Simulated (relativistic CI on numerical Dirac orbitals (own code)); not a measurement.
Radial Dirac CI calculation of Mt: levels, rates and radial parameters.

Command:

```sh
python run_levels.py task.json out
```

Input:

```
atom Mt  Z=109  charge=0  electrons=109
nucleus A=277  rms_radius_fm=6.0196
hamiltonian dirac-coulomb  breit=on  qed=on  c_scale=1
orbitals kli  potential=per-configuration
slater_scale 0.85
correlation p86
mixing on
configurations
  [Rn] 5f14 6d7 7s2
  [Rn] 5f14 6d8 7s
  [Rn] 5f14 6d9
  [Rn] 5f14 6d7 7s 7p
  [Rn] 5f14 6d6 7s2 7p
  [Rn] 5f14 6d5 7s2 7p2
  [Rn] 5f14 6d7 7s 7d
  [Rn] 5f14 6d7 7p2
  [Rn] 5f14 6d8 7p
  [Rn] 5f14 6d6 7s2 8s
  [Rn] 5f14 6d7 7s 8s
  [Rn] 5f14 6d6 7s2 8p
  [Rn] 5f14 6d8 7d
  [Rn] 5f14 6d6 7s2 7d
  [Rn] 5f14 6d6 7s2 9s
  [Rn] 5f14 6d6 6f 7s2
  [Rn] 5f14 6d6 7s2 9p
  [Rn] 5f14 6d6 7s 7p2
  [Rn] 5f14 6d6 7s2 8d
  [Rn] 5f14 6d7 7s 8p
end
```

Hardware: one thread of Neoverse-V1, on a shared host. Rates were computed among at most 60 levels.

Task: How large is the problem, and how long does it take?

Result: 4171 determinants at the lowest M give 4171 levels; 212 SCF iterations in all; about 6 s of CPU and 0.22 GiB at the peak.
